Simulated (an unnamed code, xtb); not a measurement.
Two structures of CH3BCuF

We compare I, `C[B](F)[Cu]`, a singlet, with II, a singlet given by its coordinates. Both are isolated molecules in the gas phase, relaxed with PBE0-D3(BJ)/def2-SVP.

I (Å):

```yaml
atoms:
  - { symbol: C, position_ang: [0.1788, -1.4400, -0.2550] }
  - { symbol: B, position_ang: [-0.9206, -0.3203, -0.3253] }
  - { symbol: Cu, position_ang: [-1.3131, 0.8789, 1.1843] }
  - { symbol: F, position_ang: [-1.6082, -0.1848, -1.4596] }
  - { symbol: H, position_ang: [1.1534, -0.9816, -0.0158] }
  - { symbol: H, position_ang: [0.2701, -2.0254, -1.1845] }
  - { symbol: H, position_ang: [-0.0422, -2.1204, 0.5847] }
```

II (Å):

```xyz
7

C     0.6209   -0.5076    0.2449
B    -0.6711   -0.5267   -0.3735
Cu   -0.5250    0.9932    1.0017
F    -1.6962   -0.8071   -1.0922
H     1.4787   -0.0658   -0.2771
H    -1.5172    2.0615    1.4578
H     0.8588   -1.2102    1.0532
```

Close contacts (Å): C1–B2 1.43, C1–Cu3 2.03, B2–Cu3 2.05, B2–F4 1.28, C1–H5 1.10, C1–H7 1.10, Cu3–H6 1.53.

Problem. Estimate which is lower in electronic energy at CCSD(T)/def2-TZVP, and by roughly how much.

Solution. The CCSD(T)/def2-TZVP calculation puts structure I lower, by 110.8 kJ/mol.

Level by level:

```json
{"level": "GFN2-xTB", "geometry": "GFN2-xTB", "E(II) − E(I) (kJ/mol)": "−49.1", "departure from the last row (kJ/mol)": "−159.9", "job, with rough time for the two": "optimisation"}
{"level": "HF/STO-3G", "geometry": "GFN2-xTB", "E(II) − E(I) (kJ/mol)": "+136.8", "departure from the last row (kJ/mol)": "+26.0", "job, with rough time for the two": "single point, 2.6 s"}
{"level": "r2SCAN-D4/def2-SVP", "geometry": "GFN2-xTB", "E(II) − E(I) (kJ/mol)": "+73.1", "departure from the last row (kJ/mol)": "−37.6", "job, with rough time for the two": "single point, 2.6 s"}
{"level": "PBE0-D3(BJ)/def2-SVP", "geometry": "PBE0-D3(BJ)/def2-SVP", "E(II) − E(I) (kJ/mol)": "+109.1", "departure from the last row (kJ/mol)": "−1.6", "job, with rough time for the two": "optimisation, 92 s"}
{"level": "HF/def2-TZVP", "geometry": "PBE0-D3(BJ)/def2-SVP", "E(II) − E(I) (kJ/mol)": "+165.2", "departure from the last row (kJ/mol)": "+54.4", "job, with rough time for the two": "part of the CCSD(T) run"}
{"level": "MP2/def2-TZVP", "geometry": "PBE0-D3(BJ)/def2-SVP", "E(II) − E(I) (kJ/mol)": "+78.5", "departure from the last row (kJ/mol)": "−32.3", "job, with rough time for the two": "part of the CCSD(T) run"}
{"level": "CCSD(T)/def2-TZVP", "geometry": "PBE0-D3(BJ)/def2-SVP", "E(II) − E(I) (kJ/mol)": "+110.8", "departure from the last row (kJ/mol)": "", "job, with rough time for the two": "single point, 1.8 min"}
```

GFN2-xTB puts the two in the other order. The largest departure from CCSD(T)/def2-TZVP is that of GFN2-xTB, 159.9 kJ/mol.

With harmonic frequencies from PBE0-D3(BJ)/def2-SVP (ideal gas, rigid rotor, one conformer each, 1000 K, 1 atm): on the last row, ΔE + ΔZPE = +94.9 kJ/mol. A mode under 50 cm⁻¹ makes harmonic enthalpies and free energies unreliable, so none is given.

The T1 diagnostic of structures I and II is large, so the coupled-cluster value is less sure. The correlated steps freeze 8 core orbitals; the last core shell of Cu is correlated, in a basis made for valence electrons. Codes used: unnamed code, xtb 6.7.1; the last row on 2 threads of Intel(R) Xeon(R) Platinum 8488C (Sapphire Rapids) on a shared host.
